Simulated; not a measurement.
Values are calculated unless marked as measured or tabulated.
Rn53+, 33 electrons, occupied as [Ar] 3d10 4s1 4p3 4f1 (not the ground configuration). Code: a radial shooting solver on a logarithmic mesh with Libxc functionals. Model: Dirac Kohn-Sham, RPBE, spin-unpolarised, spherical densities, point nucleus; open shells fill j = l - 1/2 first.

Normalised radial functions P(r) = r R(r) (large component), r in bohr:

| r | 4d3/2 | 4f5/2 |
|---|---|---|
| 0.00134 | 0.0003 | 0.0000 |
| 0.001921 | 0.0006 | 0.0000 |
| 0.002753 | 0.0013 | 0.0000 |
| 0.003914 | 0.0030 | 0.0000 |
| 0.00561 | 0.0070 | 0.0001 |
| 0.008042 | 0.0167 | 0.0002 |
| 0.01143 | 0.0388 | 0.0007 |
| 0.01639 | 0.0900 | 0.0026 |
| 0.02349 | 0.2000 | 0.0088 |
| 0.0334 | 0.4068 | 0.0282 |
| 0.04788 | 0.7502 | 0.0865 |
| 0.06862 | 1.1527 | 0.2401 |
| 0.09758 | 1.2976 | 0.5707 |
| 0.1399 | 0.6851 | 1.1501 |
| 0.2005 | -0.7750 | 1.7958 |
| 0.285 | -1.9460 | 1.9726 |
| 0.4086 | -1.6147 | 1.3158 |
| 0.5856 | -0.5232 | 0.4226 |
| 0.8327 | -0.0549 | 0.0500 |

4d3/2 (empty): eigenvalue -2918.7 eV, 1 radial node at r = 0.168 bohr, <r> = 0.322 bohr, 90 % of the charge inside 0.469 bohr. 4f5/2: eigenvalue -2650.4 eV, 0 radial nodes, <r> = 0.296 bohr, 90 % of the charge inside 0.436 bohr.

The run behind this took 0.2 s of wall time on one thread (processor not recorded).
